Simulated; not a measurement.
Co, 27 electrons, occupied as [Ar] 3d7 4s2.

Calculated with a radial shooting solver on a logarithmic mesh with Libxc functionals: scalar-relativistic Kohn-Sham, OLYP, spin-polarised, spherical densities, finite nucleus; open shells are filled with parallel spins first; Fermi nuclear charge, rms radius 3.7875 fm.

Energy parts (eV):
| part | energy |
|---|---|
| total | -37927.169 |
| kinetic | 38418.215 |
| electron-nucleus | -90865.221 |
| Hartree | 16153.989 |
| exchange-correlation | -1634.152 |

Orbitals (lengths in bohr, moments of r in powers of bohr; r(max) is where P^2 peaks; r(90%) holds 90 % of the orbital's charge):
orbital  occ.  eigenvalue (eV)  r(90%)       <r^4>     <r^2>   r(max)
1s up       1        -7591.631   0.100  0.00004642  0.004248  0.03679
1s down     1        -7591.630   0.100  0.00004642  0.004248  0.03679
2s up       1        -900.5219   0.396     0.01036   0.07707   0.2131
2s down     1        -898.8272   0.395     0.01028   0.07682   0.2130
2p up       3        -771.3527   0.368    0.007853   0.06220   0.1721
2p down     3        -770.1029   0.368    0.007783   0.06195   0.1719
3s up       1        -104.0818    1.16      0.7708    0.6888   0.6681
3s down     1        -100.5392    1.16      0.7822    0.6929   0.6692
3p up       3         -67.2590    1.25       1.075    0.7809   0.6778
3p down     3         -63.7396    1.26       1.107    0.7898   0.6796
3d up       5          -9.5807    1.81       5.930     1.430   0.6644
3d down     2          -6.3396    1.99       9.758     1.707   0.6742
4s up       1          -5.3674    4.46       173.6     9.731    2.277
4s down     1          -4.8939    4.67       209.5     10.70    2.407
4p up       0          -1.2215    7.94        1679     28.71    3.274
4p down     0          -1.1230    8.26        1974     31.14    3.416

The highest occupied level is 4s down at -4.894 eV. For comparison, the ionisation energy in NIST's Atomic Spectra Database is 7.881 eV (measured). In exact Kohn-Sham theory the highest level is minus the ionisation energy, but local and semilocal functionals leave it too shallow, through self-interaction and a potential that decays too fast; potentials with the right tail come closer. The electron density at the nucleus is 1.736e+04 e/bohr^3 (large components only). Spin moment in Bohr magnetons: 3. The spin density at the nucleus is 0.064 e/bohr^3 (1s -0.027, 2s -2.388, 3s 1.325, 4s 1.154). Summed over all electrons, <r^2> = 37.63 bohr^2, which gives a Langevin (diamagnetic) susceptibility term of -29.8 x 10^-6 cm^3/mol. The density falls to 0.001 e/bohr^3 at r = 4.39 bohr.

Run time: the calculation behind this took 0.16 s (wall time) on one thread (processor not recorded).
